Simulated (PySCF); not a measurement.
Several molecules and their computed UV-vis stick spectra, shuffled. Computed with PySCF 2.14.0, density-fitted response routines, TDDFT CAM-B3LYP/def2-SVPD, vertical, gas phase, core orbitals frozen in the response, def2 core potentials past Kr. Geometries: PBE0-D3(BJ)/def2-SVP; one conformer of each isolated species. Triplets are in the Tamm–Dancoff approximation. Atoms past krypton carry core potentials; spin–orbit coupling is left out. Ions are computed without counter-ions or solvent.

A. `[O+]#[C-]->[Ru+2]1234(<-[PH3])(<-[C-]#[O+])<-[cH]5[cH]->1[cH]->2[cH-]->3[cH]->45`
B. `[BH2][GeH2][CH3]`
C. `CC[N]([GeH3])CC`
D. `[OH][V]([OH])([OH])=[Se]`

Lowest singlet levels (six at most, fewer where fewer were computed) with oscillator strengths:

1. 4.04 eV (f 0.006); 5.32 eV (f 0.001); 6.07 eV (f 0.092); 6.34 eV (f 0.002); 7.71 eV (f 0.003); 8.17 eV (f 0.053); T1 3.27 eV
2. 5.54 eV (f 0.010); 5.90 eV (f 0.024); 6.32 eV (f 0.009); 6.60 eV (f 0.020); 6.71 eV (f 0.012); 6.93 eV (f 0.019); T1 5.32 eV
3. 2.41 eV (f 0.000); 2.78 eV (f 0.001 summed over 2 states); 3.51 eV (f 0.002); 3.56 eV (f 0.002); 3.63 eV (f 0.027); 3.84 eV (f 0.001); T1 1.87 eV
4. 4.34 eV (f 0.000); 4.59 eV (f 0.014); 4.98 eV (f 0.037); 5.05 eV (f 0.000); 5.12 eV (f 0.001); 5.44 eV (f 0.000); T1 3.98 eV

Task: Match each spectrum to its molecule.

Result: 1 = B, 2 = C, 3 = D, 4 = A.
- A: S1 at 4.34 eV, HOMO→LUMO (85%); for S1 the Löwdin share of ruthenium is 45% in HOMO and 44% in LUMO; HOMO -12.98 and LUMO -4.38 eV; point group Cs, 3 of its 6 listed states under f = 0.0005.
- B: S1 at 4.04 eV, HOMO→LUMO (95%); Löwdin shares by element: HOMO boron 35%, germanium 30%, carbon 12%, hydrogen 6% or more (atoms not listed hold the other 18%); LUMO boron 55%, hydrogen 20% or more, germanium 16%; HOMO -9.37 and LUMO -1.23 eV.
- C: S1 at 5.54 eV, HOMO→LUMO (53%), HOMO→LUMO+1 (39%); Löwdin shares by element: HOMO nitrogen 55%, carbon 14% or more, germanium 7% (atoms not listed hold the other 24%); LUMO germanium 40%, hydrogen 22% or more (atoms not listed hold the other 38%); HOMO -7.39 and LUMO 1.02 eV.
- D: S1 at 2.41 eV, HOMO-1→LUMO (53%), HOMO→LUMO+1 (46%); for S1 the Löwdin share of vanadium is 21% in HOMO-1 and 65% in LUMO; HOMO -8.99 and LUMO -2.07 eV.


Timing: 4 timed runs behind this (TDDFT CAM-B3LYP/def2-SVPD; inputs of 8 to 19 atoms) took 83 s to 6.1 min of wall time each, on one thread of various Arm Neoverse and Intel Xeon processors. The hosts were shared with other jobs.
